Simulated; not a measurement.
Q: These are the eigenvalues of the occupied orbitals of an atom or ion with whole-number occupations (eV). Method: scalar-relativistic Kohn-Sham, B86b exchange with PBE correlation, spin-unpolarised, spherical densities, finite nucleus; Fermi nuclear charge, rms radius of each element as measured or else 0.836 A^(1/3) + 0.57 fm; computed with a radial shooting solver on a logarithmic mesh with Libxc functionals.

orbital  eigenvalue
1s        -132114.3
2s        -25255.69
2p        -20588.49
3s        -6519.380
3p        -5239.400
3d        -4215.560
4s        -1745.939
4p        -1328.551
4d        -938.8931
4f        -537.4734
5s        -431.8028
5p        -299.2522
5d        -167.7871
6s         -97.3394
6p         -64.4041
5f         -47.5910

Which element is it, and in what charge state? The configuration may be excited.

A: Z = 97, berkelium, charge +4: Bk4+ in [Rn] 5f7. The list shows which subshells hold electrons but not how many an open one holds; the 1s level, -4855.1 hartree, gives Z - s = 98.5 by -(Z - s)^2/2, which with screening and relativity narrows Z to a few neighbours, and the depths of the outer levels then fix element, charge and occupations together.

The run behind this needed 0.18 s (wall time) on one thread (processor not recorded).
